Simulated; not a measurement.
Reactions of `NB(O)[SiH2]Cl`.

Program: an electronic-structure code. Geometries: PBE0-D4/def2-TZVP. ΔE: electronic, gas phase. CBS: MP2 limit from def2 TZ/QZ plus the TZ coupled-cluster correction, frozen cores. This one scheme is used for every species. Functionals use def2-TZVPP. B3LYP here is the variant with VWN-RPA as its local correlation; programs differ in this. For Se outer-core shells are correlated without core-valence functions, which leaves a few kJ/mol of doubt a bond. Scalar relativity is left out up to krypton. Each species was taken in one conformer, which may not be the lowest.

```
                                            reaction  B3LYP-D4 (kJ/mol)  ωB97X-V (kJ/mol)  CCSD(T)/CBS(def2) (kJ/mol)
       `NB(O)[SiH2]Cl` + H₂S → `OB(S)[SiH2]Cl` + NH₃                 48                48                          45
              `NB(O)[SiH2]Cl` → `NB(O)Cl` + `[SiH2]`                222               236                         226
`NB(O)[SiH2]Cl` + `B[SeH]` → `B[Se][SiH2]Cl` + `NBO`                -71               -70                         -77
     `NB(O)[SiH2]Cl` + CH₃NH₂ → `CN[SiH2]Cl` + `NBO`                -85               -83                         -86
   `NB(O)[SiH2]Cl` + `C=N` → `C=NB(N)O` + `[SiH3]Cl`                -60               -58                         -58
           `NB(O)[SiH2]Cl` + H₂ → `NB[SiH2]Cl` + H₂O                 97                94                          90
        `NB(O)[SiH2]Cl` + H–F → `NB(O)[SiH2]F` + HCl                -32               -31                         -26
    `NB(O)[SiH2]Cl` + CH₃OH → `COB(N)O` + `[SiH3]Cl`               -128              -129                        -129
        `NB(O)[SiH2]Cl` + NH₃ → `N[SiH2]B(N)O` + HCl                 57                57                          58
                 `NB(O)[SiH2]Cl` → `NBO` + `[SiH]Cl`                171               190                         177
```

Largest T1 diagnostic: 0.014, for `[SiH2]`.

Wall times of runs on species here (2 to 12 atoms): PBE0-D4/def2-TZVPP single point (24 runs), 0.05 to 3.8 s each; B3LYP-D4/def2-TZVPP single point (24 runs), 0.1 to 6 s each; wB97X-V/def2-TZVPP single point (24 runs), 0.15 to 10 s each; CCSD(T)/def2-TZVPP single point (24 runs), 0.1 s to 2.2 min each; PBE0-D4/def2-TZVP relaxation (24 runs), 0.15 to 40 s each; PBE0-D4/def2-TZVP vibrational analysis (21 runs), 0.15 s to 2.5 min each. They ran on 2 to 4 threads of various AMD EPYC, Arm Neoverse and Intel Xeon processors (where recorded). Some hosts were shared, and the program was a development build.
